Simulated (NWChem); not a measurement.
```tsv
	SMILES	formula	geometry optimised at
A	[Cl][Sr][Br]	SrBrCl	PBE0/def2-SVP
B	[SiH3][O][Cd][I]	CdSiH3OI	PBE0/def2-SVP
C	[Cl][Ba][Br]	BaBrCl	PBE0/def2-SVP
D	Cl[Te]Br	TeBrCl	PBE0/def2-SVP
```

**Question.** Rank by static isotropic polarisability, lowest first, as NWChem gives it at PBE/def2-SVPD; def2 core potentials past Kr. Flexible species stand in one conformer each, which need not be the lowest.

**Answer.** A (76.0 bohr³), D (80.8 bohr³), C (86.1 bohr³), B (104.4 bohr³)
